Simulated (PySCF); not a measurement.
Atom-mapped SMILES (the numbers label the heavy atoms): `[F:1][c:2]1[cH:3][cH:4][cH:5][n:6][cH:7]1`; H(Xn) means a hydrogen on atom n.

PySCF 2.14 calculation with geometry: GFN2-xTB and GIAO PBE0/pcSseg-1 shieldings; in vacuum, one conformer, relativity neglected.

Chemical shifts δ = σref − σ; TMS for ¹³C and ¹H; ¹⁹F against CFCl3; ¹⁵N against NH3, all at this level.

```json
{"atoms": "H(C3)", "nucleus": "¹H", "count": "1", "Hirshfeld charge": "0.06", "δ (ppm)": "7.64"}
{"atoms": "H(C4)", "nucleus": "¹H", "count": "1", "Hirshfeld charge": "0.06", "δ (ppm)": "7.45"}
{"atoms": "H(C7)", "nucleus": "¹H", "count": "1", "Hirshfeld charge": "0.06", "δ (ppm)": "?"}
{"atoms": "C3", "nucleus": "¹³C", "count": "1", "Hirshfeld charge": "-0.05", "δ (ppm)": "128.7"}
{"atoms": "C4", "nucleus": "¹³C", "count": "1", "Hirshfeld charge": "-0.04", "δ (ppm)": "129.3"}
{"atoms": "C2", "nucleus": "¹³C", "count": "1", "Hirshfeld charge": "0.09", "δ (ppm)": "?"}
{"atoms": "H(C5)", "nucleus": "¹H", "count": "1", "Hirshfeld charge": "0.05", "δ (ppm)": "?"}
{"atoms": "F1", "nucleus": "¹⁹F", "count": "1", "Hirshfeld charge": "-0.08", "δ (ppm)": "-130.9"}
{"atoms": "N6", "nucleus": "¹⁵N", "count": "1", "Hirshfeld charge": "-0.15", "δ (ppm)": "369.2"}
{"atoms": "C5", "nucleus": "¹³C", "count": "1", "Hirshfeld charge": "0.01", "δ (ppm)": "151.1"}
{"atoms": "C7", "nucleus": "¹³C", "count": "1", "Hirshfeld charge": "0.00", "δ (ppm)": "144.5"}
```

Q: Fill in the missing shifts.

A: 
- C2: 169.3 ppm, aromatic carbon bearing fluorine; the electronegative substituent deshields the carbon that carries it
- H(C7): 8.90 ppm, hydrogen on an aromatic CH next to a ring nitrogen; ring current plus the neighbouring ring nitrogen
- H(C5): 8.79 ppm, hydrogen on an aromatic CH next to a ring nitrogen; ring current plus the neighbouring ring nitrogen

Shifts are as computed. Against solution values, carbons near 30 ppm lie about +3 ppm off and those near 130 ppm about +5 ppm. Of 1211 compounds with measured shifts, 218 miss one by over three times the rms of a fit or turn the order of signals round; such compounds aren't used in these exercises. Unscaled 19F shifts against computed CFCl3 carry errors that often reach 10 to 50 ppm. Experimental scales use liquid or dissolved standards, which lie at an offset from isolated NH3 (liquid NH3: subtract about 20 ppm). Unscaled 15N shifts of sp2 nitrogen come out 20 to 40 ppm too high even then.

The PBE0/pcSseg-1 NMR shielding run behind this (11 atoms in its input) needed 9.2 s on one thread (processor not recorded).
